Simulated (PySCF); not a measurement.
CH6GeS3, SMILES [SH][Ge]([CH3])([SH])[SH].

Geometry optimised at B3LYP-D3(BJ)/def2-SVP. One conformer was computed; it need not be the lowest.

Two levels are set side by side: PBE/def2-TZVP (PySCF) and HF/def2-TZVP (PySCF). Same geometry, gas phase. Differences are taken from unrounded values.

| quantity | HF | PBE | PBE minus HF |
|---|---|---|---|
| orbital gap (eV) | 12.82 | 4.24 | -8.58 |
| highest occupied level (eV) | -10.14 | -6.12 | 4.02 |
| lowest empty level (eV) | 2.68 | -1.88 | -4.56 |
| dipole moment (D) | 0.92 | 0.83 | -0.09 |
| mean polarisability (bohr³) | 95.5 | 104.5 | 9.0 |

PBE's occupied levels lie high since its potential decays too fast outside the molecule; exact exchange lowers them and widens the gap. PBE's more diffuse valence density responds more strongly to a field. Differences between two approximate levels are no errors against the true value.

Rough cost on one machine, each run with all the roots and properties that it gave: HF against PBE about 1/3.
